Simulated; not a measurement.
Results of a calculation; reference values are marked as such.
C+, 5 electrons, occupied as [He] 2s2 3s1 (not the ground configuration).

Code: a radial shooting solver on a logarithmic mesh with Libxc functionals. Model: scalar-relativistic Kohn-Sham, LDA (Slater exchange, Perdew-Wang correlation), spin-polarised, spherical densities, point nucleus; open shells are filled with parallel spins first.

Energy parts (hartree):
part                     energy
total                 -36.52251
kinetic                36.36499
electron-nucleus      -81.97566
Hartree                13.23996
exchange-correlation   -4.15181

Orbitals (lengths in bohr, moments of r in powers of bohr; r(90%) holds 90 % of the orbital's charge):
1s up: occ. 1; eigenvalue (hartree) -10.94930; <r> 0.2721; r(90%) 0.488; <r^2> 0.1003
1s down: occ. 1; eigenvalue (hartree) -10.94465; <r> 0.2721; r(90%) 0.488; <r^2> 0.1002
2s up: occ. 1; eigenvalue (hartree) -1.21096; <r> 1.386; r(90%) 2.16; <r^2> 2.277
2s down: occ. 1; eigenvalue (hartree) -1.20208; <r> 1.382; r(90%) 2.15; <r^2> 2.261
3s up: occ. 1; eigenvalue (hartree) -0.29681; <r> 4.108; r(90%) 5.99; <r^2> 19.14
3s down: occ. 0; eigenvalue (hartree) -0.26374; <r> 4.203; r(90%) 6.20; <r^2> 20.14

The highest occupied level is 3s up at -8.076 eV. Summed over all electrons, <r^2> = 23.88 bohr^2, which gives a Langevin (diamagnetic) susceptibility term of -18.9 x 10^-6 cm^3/mol.

Timing: the run behind this took 0.09 s of wall time on one thread (processor not recorded).
